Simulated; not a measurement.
Two structures of FGaGeH2S

Structure a is `[F][GeH2][S][Ga]`, a singlet and structure b is a singlet given by its coordinates. Both are isolated molecules in the gas phase, relaxed with PBE0-D3(BJ)/def2-SVP; the shapes shown needn't be the lowest conformers.

a (Å):

```xyz
6

F    -2.1173    2.5278   -1.0143
Ga   -0.6431    2.3817    2.8970
Ge   -0.4983    2.5646   -0.3632
S    -0.2522    0.9518    1.0967
H     0.4488    2.3897   -1.5542
H    -0.3854    3.9501    0.3147
```

b (Å):

```xyz
6

F     0.0829   -0.2193    1.9849
Ga    1.0715   -1.5043    1.2937
Ge    1.7766   -3.2379    3.4049
S     3.0317   -1.7247    2.4412
H     0.9282   -1.9210   -0.1912
H     0.4847   -2.9613    2.2869
```

Close contacts (Å): F1–Ga2 1.76, Ga2–Ge3 2.82, Ga2–S4 2.28, Ge3–S4 2.19, Ga2–H5 1.55, Ga2–H6 1.86, Ge3–H6 1.73.

Question: Which of the two would you expect CCSD(T)/def2-SVP + ΔMP2/def2-TZVPP electronic energies to favour?

Answer: Structure a; the calculation gives E(b) − E(a) = +21.0 kJ/mol.

Level by level:

```
                             level              geometry  E(b) − E(a) (kJ/mol)  departure from the last row (kJ/mol)  job, with rough time for the two
              PBE0-D3(BJ)/def2-SVP  PBE0-D3(BJ)/def2-SVP                   +21.3                                  +0.2                optimisation, 63 s
                       HF/def2-SVP  PBE0-D3(BJ)/def2-SVP                   +48.6                                 +27.5           part of the CCSD(T) run
                      MP2/def2-SVP  PBE0-D3(BJ)/def2-SVP                   +17.9                                  −3.1           part of the CCSD(T) run
                  CCSD(T)/def2-SVP  PBE0-D3(BJ)/def2-SVP                   +16.8                                  −4.2                      single point
CCSD(T)/def2-SVP + ΔMP2/def2-TZVPP  PBE0-D3(BJ)/def2-SVP                   +21.0                                                      single point, 55 s
```

The levels shown agree on the order. The largest departure from CCSD(T)/def2-SVP + ΔMP2/def2-TZVPP is that of HF/def2-SVP, 27.5 kJ/mol. Levels run at GFN2-xTB geometries aren't shown. The last row adds to CCSD(T) the change of the MP2 difference between the two basis sets, here +4.2 kJ/mol.

With harmonic frequencies from PBE0-D3(BJ)/def2-SVP (ideal gas, rigid rotor, one conformer each, 298.15 K, 1 atm): on the last row, ΔE + ΔZPE = +16.2 kJ/mol. A mode under 50 cm⁻¹ makes harmonic enthalpies and free energies unreliable, so none is given.

The correlated steps freeze 24 core orbitals; the filled d shell of Ga and Ge is correlated, in a basis made for valence electrons. Run with an electronic-structure code; the last row on 2 threads of AMD EPYC 7R43 64-Core Processor (Zen 3) on a shared host.

Time and hardware: 10 timed runs behind this (inputs of 6 atoms) needed 9.9 s to 3.5 min of wall time each (median 32 s), on 2 threads of AMD EPYC 7R43 (Zen 3). Launch command: `dft run input.yaml --threads 2 --pin off --max-ram 4350MiB --events-out events.jsonl --progress --plain --runs-dir runs`. The machines were shared with other jobs. The program was a development build.
